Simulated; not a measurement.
All-electron atom: Es LXXXVIII in [Ne] 3s2.

All-electron calculation, scalar-relativistic Kohn-Sham, PBE, spin-polarised, spherical densities, finite nucleus; Fermi nuclear charge, rms radius 5.85 fm (estimated from 0.836 A^(1/3) + 0.57 fm). Program: a radial shooting solver on a logarithmic mesh with Libxc functionals.

Energy parts (hartree):
total: -22577.4630
kinetic: 29388.4529
electron-nucleus: -53132.9866
Hartree: 1383.8823
exchange-correlation: -216.8115

Orbitals (lengths in bohr, moments of r in powers of bohr):
[
 {"orbital": "1s", "occ.": "2", "eigenvalue (hartree)": "-5445.095", "<r^4>": "1.307e-07", "<r^2>": "0.0002110"},
 {"orbital": "2s", "occ.": "2", "eigenvalue (hartree)": "-1304.201", "<r^4>": "0.00001635", "<r^2>": "0.003053"},
 {"orbital": "2p", "occ.": "6", "eigenvalue (hartree)": "-1116.042", "<r^4>": "0.00001573", "<r^2>": "0.002818"},
 {"orbital": "3s", "occ.": "2", "eigenvalue (hartree)": "-530.6506", "<r^4>": "0.0004486", "<r^2>": "0.01743"}
]

The highest occupied level is 3s at -14439.7 eV. The electron density at the nucleus is 1.253e+07 e/bohr^3 (large components only). The density falls to 0.001 e/bohr^3 at r = 0.38 bohr. Summed over all electrons, <r^2> = 0.05831 bohr^2, which gives a Langevin (diamagnetic) susceptibility term of -0.0462 x 10^-6 cm^3/mol.

Timing: the calculation behind this took 0.1 s on one thread (processor not recorded).
